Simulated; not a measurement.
**Molecular dynamics of CH$_{6}$BF$_{2}$N**

The input (input.yaml):

```yaml
crystal:
  periodic: [false, false, false]
  atoms:
    - { symbol: B, position_ang: [0.7475, -0.468, -0.1802] }
    - { symbol: C, position_ang: [-1.0393, -0.3224, -0.6543] }
    - { symbol: F, position_ang: [1.5773, -0.1088, -1.168] }
    - { symbol: F, position_ang: [1.0309, -1.6161, 0.4471] }
    - { symbol: H, position_ang: [-0.5155, 0.5466, 0.3125] }
    - { symbol: "N", position_ang: [0.5776, 0.8755, 1.0111] }
    - { symbol: H, position_ang: [-1.341, 0.5451, -1.2386] }
    - { symbol: H, position_ang: [-1.7947, -0.6152, 0.0724] }
    - { symbol: H, position_ang: [-1.0222, -1.1449, -1.3735] }
    - { symbol: H, position_ang: [1.1049, 1.7056, 0.7966] }
    - { symbol: H, position_ang: [0.6747, 0.6026, 1.9749] }
magnetization:
  spin_polarized: true
basis:
  gaussian: { orbitals: "6-31G" }
hamiltonian:
  xc: b3lyp
md:
  timestep: 0.5
  n_steps: 150
  ensemble: nve
  temperature: 600.0
  initial_velocities: maxwell_boltzmann
  seed: 437859
```

Run as:

```bash
$ dft run input.yaml --threads 1 --pin off --max-ram 2048MiB --backend cpu --events-out ev --progress --plain --runs-dir out
```

It starts from a rough guess of a transition structure, not a stationary point.

Output, in part (one step line in 6, the closing report, with atoms numbered from 0):

```
md step     0: t =     0.00 fs  T =   600.0 K  F+E_penalty+E_count = -8734.78695143 eV  E_kin = 0.698004 eV  conserved = -8734.08894744 eV  (26 SCF iters)
md step     6: t =     3.00 fs  T =  1121.6 K  F+E_penalty+E_count = -8735.39553653 eV  E_kin = 1.304752 eV  conserved = -8734.09078478 eV  (25 SCF iters)
md step    12: t =     6.00 fs  T =  1160.3 K  F+E_penalty+E_count = -8735.42868982 eV  E_kin = 1.349870 eV  conserved = -8734.07881962 eV  (25 SCF iters)
md step    18: t =     9.00 fs  T =  1542.3 K  F+E_penalty+E_count = -8735.88437114 eV  E_kin = 1.794164 eV  conserved = -8734.09020730 eV  (26 SCF iters)
md step    24: t =    12.00 fs  T =  1026.3 K  F+E_penalty+E_count = -8735.28193579 eV  E_kin = 1.193921 eV  conserved = -8734.08801528 eV  (27 SCF iters)
md step    30: t =    15.00 fs  T =  1717.4 K  F+E_penalty+E_count = -8736.09479352 eV  E_kin = 1.997919 eV  conserved = -8734.09687500 eV  (26 SCF iters)
md step    36: t =    18.00 fs  T =  1398.7 K  F+E_penalty+E_count = -8735.71608785 eV  E_kin = 1.627165 eV  conserved = -8734.08892280 eV  (24 SCF iters)
md step    42: t =    21.00 fs  T =  1412.2 K  F+E_penalty+E_count = -8735.73265435 eV  E_kin = 1.642825 eV  conserved = -8734.08982923 eV  (27 SCF iters)
md step    48: t =    24.00 fs  T =  1209.1 K  F+E_penalty+E_count = -8735.49420614 eV  E_kin = 1.406621 eV  conserved = -8734.08758526 eV  (26 SCF iters)
md step    54: t =    27.00 fs  T =  1254.5 K  F+E_penalty+E_count = -8735.54751240 eV  E_kin = 1.459396 eV  conserved = -8734.08811686 eV  (25 SCF iters)
md step    60: t =    30.00 fs  T =  1383.3 K  F+E_penalty+E_count = -8735.70267844 eV  E_kin = 1.609208 eV  conserved = -8734.09347093 eV  (25 SCF iters)
md step    66: t =    33.00 fs  T =   756.7 K  F+E_penalty+E_count = -8734.96674678 eV  E_kin = 0.880284 eV  conserved = -8734.08646244 eV  (26 SCF iters)
md step    72: t =    36.00 fs  T =  1207.3 K  F+E_penalty+E_count = -8735.51018138 eV  E_kin = 1.404457 eV  conserved = -8734.10572433 eV  (24 SCF iters)
md step    78: t =    39.00 fs  T =  1339.2 K  F+E_penalty+E_count = -8735.66081474 eV  E_kin = 1.557999 eV  conserved = -8734.10281551 eV  (25 SCF iters)
md step    84: t =    42.00 fs  T =   762.0 K  F+E_penalty+E_count = -8734.97169869 eV  E_kin = 0.886429 eV  conserved = -8734.08526972 eV  (25 SCF iters)
md step    90: t =    45.00 fs  T =  1541.3 K  F+E_penalty+E_count = -8735.89825279 eV  E_kin = 1.793038 eV  conserved = -8734.10521516 eV  (25 SCF iters)
md step    96: t =    48.00 fs  T =  1540.8 K  F+E_penalty+E_count = -8735.89113688 eV  E_kin = 1.792425 eV  conserved = -8734.09871226 eV  (26 SCF iters)
md step   102: t =    51.00 fs  T =  1291.8 K  F+E_penalty+E_count = -8735.59154110 eV  E_kin = 1.502825 eV  conserved = -8734.08871653 eV  (26 SCF iters)
md step   108: t =    54.00 fs  T =  1615.7 K  F+E_penalty+E_count = -8735.97572393 eV  E_kin = 1.879582 eV  conserved = -8734.09614224 eV  (29 SCF iters)
md step   114: t =    57.00 fs  T =  1489.6 K  F+E_penalty+E_count = -8735.82549591 eV  E_kin = 1.732921 eV  conserved = -8734.09257503 eV  (25 SCF iters)
md step   120: t =    60.00 fs  T =  1319.4 K  F+E_penalty+E_count = -8735.62672559 eV  E_kin = 1.534924 eV  conserved = -8734.09180135 eV  (25 SCF iters)
md step   126: t =    63.00 fs  T =  1138.7 K  F+E_penalty+E_count = -8735.41196044 eV  E_kin = 1.324669 eV  conserved = -8734.08729175 eV  (26 SCF iters)
md step   132: t =    66.00 fs  T =  1596.0 K  F+E_penalty+E_count = -8735.94950252 eV  E_kin = 1.856650 eV  conserved = -8734.09285287 eV  (25 SCF iters)
md step   138: t =    69.00 fs  T =  1518.9 K  F+E_penalty+E_count = -8735.86234311 eV  E_kin = 1.767014 eV  conserved = -8734.09532894 eV  (25 SCF iters)
md step   144: t =    72.00 fs  T =  1027.7 K  F+E_penalty+E_count = -8735.28189844 eV  E_kin = 1.195523 eV  conserved = -8734.08637558 eV  (26 SCF iters)
md step   150: t =    75.00 fs  T =  1619.7 K  F+E_penalty+E_count = -8735.98458968 eV  E_kin = 1.884290 eV  conserved = -8734.10030014 eV  (27 SCF iters)
Total energy: -8735.98479176 eV, -321.0415196341 hartree
Atom 0 at     0.425123    -0.816847    -0.477397 Å, force    -0.621121     0.759551    -0.579318 eV/Å
Atom 1 at    -0.975779    -0.825301    -1.191764 Å, force     1.586459     0.630272     1.602476 eV/Å
Atom 2 at     1.358892    -0.054961    -1.064580 Å, force     1.150748     0.773750    -0.628040 eV/Å
Atom 3 at     0.932296    -1.673862     0.429726 Å, force    -0.268718    -0.706089     0.804732 eV/Å
Atom 4 at     0.199831     1.441328     2.044185 Å, force    -1.757435     0.173431     0.610133 eV/Å
Atom 5 at     1.039704     1.532771     1.554418 Å, force     0.670544    -0.325823    -0.150507 eV/Å
Atom 6 at    -1.116140     0.071805    -1.752344 Å, force     0.064813     0.678516    -0.630268 eV/Å
Atom 7 at    -1.809444    -0.930893    -0.551591 Å, force    -1.082536    -0.684555     0.659129 eV/Å
Atom 8 at    -0.794799    -1.645294    -1.831971 Å, force    -0.654421    -1.324159    -1.241890 eV/Å
Atom 9 at     1.131372     2.394995     1.000703 Å, force     0.713362    -1.127956     0.728669 eV/Å
Atom 10 at     1.749321     0.981981     2.055151 Å, force     0.198303     1.153062    -1.175117 eV/Å
Dipole moment:    -0.337757     0.226770     0.156992 e Å
```

The run went to its last step. The conserved energy stayed within 1.8 meV per atom of its start (net change -1 meV per atom), so the integration is sound. The system heated up, since it started high on the potential surface and ran downhill. A run of 0.075 ps of so small a system gives no equilibrium averages. The orbitals stay closed-shell, which can raise the energy where a bond breaks towards radicals; this wasn't checked here. Limits of this set-up: no polarisation functions.

The step under study would form B1–N6, C2–H5 and break B1–C2, H5–N6. These pairs go: B1–N6 1.80 → 3.17 Å, C2–H5 1.40 → 4.12 Å, B1–C2 1.85 → 1.57 Å, H5–N6 1.34 → 0.98 Å. In the last frame they stand as before the step (other bonds may differ from the relaxed reactants and products). It ends as CH3BF2 + H3N. Pairs count as bonded within 1.25 times the sum of covalent radii (0.12 Å more for H–H).

Last frame:

```xyz
11
Properties=species:S:1:pos:R:3
B 0.425 -0.817 -0.477
C -0.976 -0.825 -1.192
F 1.359 -0.055 -1.065
F 0.932 -1.674 0.430
H 0.200 1.441 2.044
N 1.040 1.533 1.554
H -1.116 0.072 -1.752
H -1.809 -0.931 -0.552
H -0.795 -1.645 -1.832
H 1.131 2.395 1.001
H 1.749 0.982 2.055
```

The run took 12 min on 1 thread of Intel(R) Xeon(R) Platinum 8259CL CPU @ 2.50GHz (Skylake/Cascade Lake) (shared host), peak memory 0.2 GiB.
